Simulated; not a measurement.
Correlation energies from several functionals, in hartree. Species: H 1s1; Ag+ [Kr] 4d10. Calculated with a radial shooting solver on a logarithmic mesh with Libxc functionals: non-relativistic Kohn-Sham, exchange-only B88, spin-polarised, spherical densities, point nucleus. Every spin shell is full or empty, so the densities are truly spherical. Functionals are evaluated on that one density, not self-consistently.

functional           H      Ag+
PW92         -0.021969  -4.4092
PZ           -0.022110  -4.4069
Chachiyo     -0.021996  -4.3500
PBEsol      -0.0076321  -2.7769
LYP                  0  -2.3437
P86         -0.0023473  -2.7759
PW91        -0.0062942  -2.6510
revTPSS              0  -2.4852
r2SCAN               0  -2.4619

Cost: of two timed runs behind this, the shorter took 0.1 s of wall time and the longer 0.31 s, on one thread (processor not recorded).
